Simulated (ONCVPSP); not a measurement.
# Pseudopotential generation for Ga (Z = 31): ONCV, PBEsol, fully relativistic.

- Element: gallium
- Generator: ONCVPSP 4.0.1
- Type: optimised norm-conserving Vanderbilt (ONCV)
- Functional: PBEsol
- Relativity: fully relativistic
- Frozen core: [Ar] 3d10
- Valence charge: 3
- Reference configuration: 4s1 4p2
- Partial waves: 4s: rc 1.45 bohr, ncon 4, nbas 7, qcut 4.4 1/bohr, 2 projectors, debl 0.8 Ha; 4p: rc 1.70 bohr, ncon 4, nbas 7, qcut 4 1/bohr, 2 projectors, debl 2.9 Ha
- Local potential: polynomial inside 1.00 bohr (lpopt 5, dvloc0 4 Ha)
- Core correction: none

Open shells are filled in proportion to 2j + 1.

(1) Is a potential produced?

## Answers

(1) No. ONCVPSP 4.0.1 stopped with "optimize: ERROR ps0norm > uunorm, code will stop": the continuity conditions at rc already need more norm inside rc than the all-electron wave has, so norm conservation cannot be met. It happened in the s channel.

Run time: the ONCVPSP run behind this lasted 0.21 s of wall time on one thread (processor not recorded).
